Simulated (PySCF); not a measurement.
How exact exchange moves a shielding

Molecule: SMILES CC(C)(C)S(=O)(=O)O, C₄H₁₀O₃S.

Bonds (- single, = double, # triple, : aromatic): C1-C2, C2-C3, C2-C4, C2-S5, S5=O6, S5=O7, S5-O8. C1 carries H9, H10, H11; C3 carries H12, H13, H14; C4 carries H15, H16, H17; O8 carries H18.

GIAO shieldings (ppm, equivalent atoms averaged) in PySCF on the PBE0-D3(BJ)/def2-SVP geometry, basis pcSseg-1, gas phase, non-relativistic:

```csv
functional,exact exchange (%),σ(C2),σ(C1/C3/C4),σ(O6/O7),σ(O8)
BLYP,0,104.4,148.8,95.9,125.2
BP86,0,110.1,153.7,98.1,128.5
PBE,0,111.4,154.1,98.3,128.9
B3LYP,20,111.1,153.8,107.6,134.5
BHandHLYP,50,120.1,159.9,125.8,148.2
HF,100,135.7,168.9,158.1,171.4
```

Question: Fit each shielding as a line in the percentage of exact exchange.

Answer: σ(C2) = 107.9 + 0.27 x (rms 2.5 ppm); σ(C1/C3/C4) = 151.8 + 0.17 x (rms 1.8 ppm); σ(O6/O7) = 96.9 + 0.60 x (rms 1.2 ppm); σ(O8) = 127.1 + 0.44 x (rms 1.4 ppm). The functionals also differ in their semilocal parts, which the line can't hold; Hartree–Fock has no correlation at all.

Question: What does the line predict for PBE0 (25 %), and what does the run give?

Answer: σ(C2): 114.7 predicted, 119.1 computed; σ(C1/C3/C4): 156.1 predicted, 159.7 computed; σ(O6/O7): 111.9 predicted, 112.7 computed; σ(O8): 138.1 predicted, 140.1 computed ppm.

Wall times with 18 atoms in the input: HF/pcSseg-1 NMR shielding, 15 s; BHandHLYP/pcSseg-1 NMR shielding, 24 s; PBE0/pcSseg-1 NMR shielding, 26 s; B3LYP/pcSseg-1 NMR shielding, 28 s; BLYP/pcSseg-1 NMR shielding, 38 s; BP86/pcSseg-1 NMR shielding, 39 s; PBE/pcSseg-1 NMR shielding, 40 s. They ran on one thread (processor not recorded). The times give a sense of scale, and aren't a controlled comparison.
